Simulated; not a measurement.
Effect of the nuclear size on neutral moscovium, [Rn] 5f14 6d10 7s2 7p3. All-electron calculation, Dirac Kohn-Sham, LDA (Slater exchange, Perdew-Wang correlation), spin-unpolarised, spherical densities, finite nucleus; open shells fill j = l - 1/2 first; Fermi nuclear charge, rms radius 6.1 fm. Program: a radial shooting solver on a logarithmic mesh with Libxc functionals. The rms radius is varied about that value; shifts are against it.

\begin{tabular}{lrrrrrrrrr}
rms radius (fm) & total energy shift (eV) & density at nucleus (e/bohr^3) & 1s1/2 shift (meV) & 2s1/2 shift (meV) & 6s1/2 shift (meV) & 6p1/2 shift (meV) & 7s1/2 shift (meV) & 7p1/2 shift (meV) & 7p3/2 shift (meV) \\ \hline
5.4627 & -726 & 5.124e+07 & -254000 & -56200 & -302 & -46.8 & -40.4 & -1.59 & 2.67 \\
5.7008 & -456 & 4.911e+07 & -160000 & -35300 & -190 & -29.5 & -25.4 & -1.00 & 1.68 \\
6.1036 & 0 & 4.587e+07 & 0.000 & 0.000 & 0.000 & 0.000 & 0.000 & 0.000 & 0.000 \\
6.4576 & 401 & 4.336e+07 & 140000 & 31000 & 167 & 26.0 & 22.2 & 0.890 & -1.48 \\
7.5746 & 1670 & 3.697e+07 & 584000 & 129000 & 692 & 109 & 92.2 & 3.74 & -6.19 \\
\end{tabular}

Slopes of the eigenvalues against <r^2> in GHz/fm^2, as finite differences over the two radii next to the reference (eigenvalue slopes, not the field-shift constants of lines): 1s1/2 7880000, 2s1/2 1740000, 6s1/2 9370, 6p1/2 1460, 7s1/2 1250, 7p1/2 49.8, 7p3/2 -83.2.

Time and hardware: 5 timed runs behind this took 0.31 s of wall time each, on one thread (processor not recorded).
